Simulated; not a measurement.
Minus the highest occupied eigenvalue as an estimate of the ionisation energy, Tl40+ to Tl59+. The LB94 potential has the -1/r tail that LDA and GGA lack but no energy functional. All-electron calculation, scalar-relativistic Kohn-Sham, LB94 model potential, spin-polarised, spherical densities, finite nucleus; open shells are filled with parallel spins first (spin-orbit coupling, left out, can overturn this in heavy ions); Fermi nuclear charge, rms radius 5.4759 fm. Program: a radial shooting solver on a logarithmic mesh with Libxc functionals.

| species | configuration | HOMO | -e(HOMO) (eV) | <r> (bohr) | IE, NIST (eV) | kind |
|---|---|---|---|---|---|---|
| Tl40+ | [Kr] 4d5 | 4d up | 1939.1 | 0.375 | 1920 | theory |
| Tl41+ | [Kr] 4d4 | 4d up | 2000.3 | 0.372 | 2014 | theory |
| Tl42+ | [Kr] 4d3 | 4d up | 2062.1 | 0.370 | 2075 | theory |
| Tl43+ | [Kr] 4d2 | 4d up | 2124.5 | 0.367 | 2140 | theory |
| Tl44+ | [Kr] 4d1 | 4d up | 2187.4 | 0.364 | 2202 | theory |
| Tl45+ | [Kr] | 4p | 2494.5 | 0.365 | 2447 | theory |
| Tl46+ | [Ar] 3d10 4s2 4p5 | 4p down | 2558.0 | 0.363 | 2508 | theory |
| Tl47+ | [Ar] 3d10 4s2 4p4 | 4p down | 2622.2 | 0.361 | 2574 | theory |
| Tl48+ | [Ar] 3d10 4s2 4p3 | 4p up | 2692.3 | 0.360 | 2635 | theory |
| Tl49+ | [Ar] 3d10 4s2 4p2 | 4p up | 2757.2 | 0.357 | 2854 | theory |
| Tl50+ | [Ar] 3d10 4s2 4p1 | 4p up | 2822.7 | 0.355 | 2925 | theory |
| Tl51+ | [Ar] 3d10 4s2 | 4s | 3124.2 | 0.343 | 3094 | theory |
| Tl52+ | [Ar] 3d10 4s1 | 4s up | 3194.3 | 0.342 | 3165 | semi-emp. |
| Tl53+ | [Ar] 3d10 | 3d | 5257.1 | 0.157 | 5234 | theory |
| Tl54+ | [Ar] 3d9 | 3d down | 5400.8 | 0.156 | 5371 | theory |
| Tl55+ | [Ar] 3d8 | 3d down | 5545.7 | 0.155 | 5518 | theory |
| Tl56+ | [Ar] 3d7 | 3d down | 5691.8 | 0.154 | 5674 | theory |
| Tl57+ | [Ar] 3d6 | 3d down | 5838.7 | 0.153 | 5824 | theory |
| Tl58+ | [Ar] 3d5 | 3d up | 6018.0 | 0.152 | 5969 | theory |
| Tl59+ | [Ar] 3d4 | 3d up | 6169.8 | 0.151 | 6241 | theory |

Reference values: NIST Atomic Spectra Database (exp. = measured, semi-emp. = semi-empirical, theory = theoretical value adopted there). Open shells are spherical and high-spin; term and fine-structure splittings are not resolved. Spin-orbit splitting is averaged out at the scalar-relativistic level.

Run times: 20 timed runs behind this took 0.16 to 0.25 s of wall time each (median 0.2 s), on one thread (processor not recorded).
